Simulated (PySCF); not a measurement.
Mean polarisability (bohr³) of eight silicon and germanium compounds: PBE beside CAM-B3LYP, computed with PySCF for isolated molecules in the bases named; differences from unrounded values. The eight are the first of their class met in an unordered collection, after screening for sound electronic states; none was chosen by its value. Each molecule has one DFT geometry for both levels.

```
molecule                                                        basis  CAM-B3LYP   PBE  difference
----------------------------------------------------------  ---------  ---------  ----  ----------
Si(Cl)3(OMe) (CH3Cl3OSi), SMILES Cl[Si](OC)(Cl)Cl           def2-TZVP       71.8  75.5         3.7
C2H4ClNOSi, SMILES C[Si@H](OC#N)Cl                          def2-TZVP       64.0  67.1         3.1
F2H5NSi2, SMILES F[SiH](F)N[SiH3]                           def2-TZVP       54.0  57.4         3.3
C2H3Cl3Si, SMILES C=C[Si](Cl)(Cl)Cl                         def2-TZVP       80.5  84.0         3.6
CH₉NOSi₃, SMILES [C@@H]1([SiH3])[SiH2]O[SiH2]N1             def2-TZVP       93.5  99.6         6.2
CH5ClGeO, SMILES C[O][GeH2][Cl]                             def2-TZVP       57.0  59.8         2.9
SiF2ClBr, SMILES F[Si](F)(Cl)Br                             def2-TZVP       50.0  52.6         2.6
N-methyl-N-silylethenamine (C3H9NSi), SMILES C=CN(C)[SiH3]  def2-TZVP       71.7  75.2         3.4
```

PBE lies below CAM-B3LYP in 0 and above it in 8 of the eight; the mean signed difference is 3.6 and the largest 6.2 bohr³.
